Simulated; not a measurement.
One change: `CC(C)O[SiH2]Cl` becomes `CC(C)OB(N)N`.

PBE0-D4/def2-TZVP geometries, multiplicity 1. Each molecule was computed in one conformer, which needn't be the lowest.

```tsv
property	`CC(C)O[SiH2]Cl`
LUMO energy (ωB97M-V/def2-TZVPP) / eV	2.25
size of the dipole moment (ωB97M-V/def2-TZVPP) / D	1.76
LUMO energy (PBE/def2-TZVPP) / eV	-0.30
HOMO energy (PBE0/def2-TZVPP) / eV	-8.50
HOMO energy (B3LYP/def2-TZVPP) / eV	-8.26
HOMO energy (PBE/def2-TZVPP) / eV	-7.01
```

Q: What does the change do to each property? (Estimate.)

A: Computed: 
| property | `CC(C)OB(N)N` | shift |
| --- | --- | --- |
| LUMO energy (ωB97M-V/def2-TZVPP) / eV | 2.18 | -0.07 |
| size of the dipole moment (ωB97M-V/def2-TZVPP) / D | 1.40 | -0.36 |
| LUMO energy (PBE/def2-TZVPP) / eV | 0.07 | 0.37 |
| HOMO energy (PBE0/def2-TZVPP) / eV | -6.74 | 1.76 |
| HOMO energy (B3LYP/def2-TZVPP) / eV | -6.49 | 1.77 |
| HOMO energy (PBE/def2-TZVPP) / eV | -5.30 | 1.71 |

With PBE0 the HOMO rises by 1.76 eV and the LUMO rises by 0.29 eV, so the gap narrows by about 1.47 eV. PBE moves the HOMO by 1.71 eV and ωB97M-V by 1.72 eV. Dipoles are sizes alone; their direction can turn.

B3LYP here is the variant with VWN-RPA as its local correlation; programs differ in this.

Positive LUMOs are unbound, so they and the gaps depend on the basis.

Wall times of runs on species here (15 to 18 atoms): B97M-V/def2-TZVPP single point, 9.5 s; PBE0-D4/def2-TZVPP single point (2 runs), 9.5 to 10 s each; wB97M-V/def2-TZVPP single point (2 runs), 14 to 15 s each; PBE0-D4/def2-TZVP relaxation (2 runs), 47 s to 2.9 min each. They ran on one NVIDIA H100 GPU, with 2 threads of AMD EPYC 7R13. The hosts and some GPUs were shared with other jobs. The program was a development build.
